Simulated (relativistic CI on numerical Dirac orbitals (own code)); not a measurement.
Radial Dirac CI calculation of Mc⁴⁹⁺.

Command:

```sh
python run_levels.py task.json out
```

Input:

```
atom Mc  Z=115  charge=49  electrons=66
nucleus A=290  rms_radius_fm=6.1036
hamiltonian dirac-coulomb  breit=on  qed=on  c_scale=1.25
orbitals kli  potential=per-configuration
slater_scale 1
correlation none
mixing on
grid step=0.0125 r_max=4
scf mixing=0.4 start=green max_iterations=150 tolerance=1e-10 node_fill=0.05
configurations
  [Kr] 4d10 4f14 5s2 5p4
end
```

Output:

```
SCF 1: [Kr] 4d10 4f14 5s2 5p4
 iter      energy (Ha)   residual   last orbital (Ha)
    1    -45389.006184   1.03e+01   -125.70469
    2    -45898.164594   5.49e+00   -101.85696
    3    -46083.016356   5.05e-01    -79.32234
    4    -46085.334158   3.78e-01    -79.71058
    5    -46086.144000   1.53e-02    -78.35588
    6    -46086.144337   2.71e-03    -78.32237
    7    -46086.144846   4.05e-04    -78.31961
    8    -46086.144885   2.39e-06    -78.32058
    9    -46086.144886   5.26e-06    -78.32058
   10    -46086.144886   3.68e-09    -78.32057
   11    -46086.144886   2.73e-09    -78.32057
   12    -46086.144886   1.35e-11    -78.32057
orbital energies (Ha): 4p3/2 -145.9155  4d3/2 -132.2592  4d5/2 -128.9151  4f5/2 -110.7750  4f7/2 -109.7022  5s -88.1501  5p1/2 -84.2320  5p3/2 -78.3206
configuration averages (Ha): Dirac-Coulomb, Breit, QED
  5p4                         -46086.144886   49.604212   40.318211
levels: no., configuration, term, J, E (cm-1), weight
   1 5p4                    3P   2                0.0  0.68
   2 5p4                    1S   0            70097.8  0.64
   3 5p4                    3P   1          1265463.0  1.00
   4 5p4                    1D   2          1300539.9  0.68
   5 5p4                    3P   0          2595059.2  0.64
lowest total energy -46000.160433 Ha
end: converged
```

Against the reference input this run has: speed of light × 1.25, SCF tolerance 1e-10. The reference run ends at -49436.967253 Ha with Breit and QED terms. With a changed speed of light or nuclear radius the levels are not those of the real ion, and the QED model is not rescaled.

Run time about 0.082 s of CPU on one thread of Neoverse-V2 (shared host).
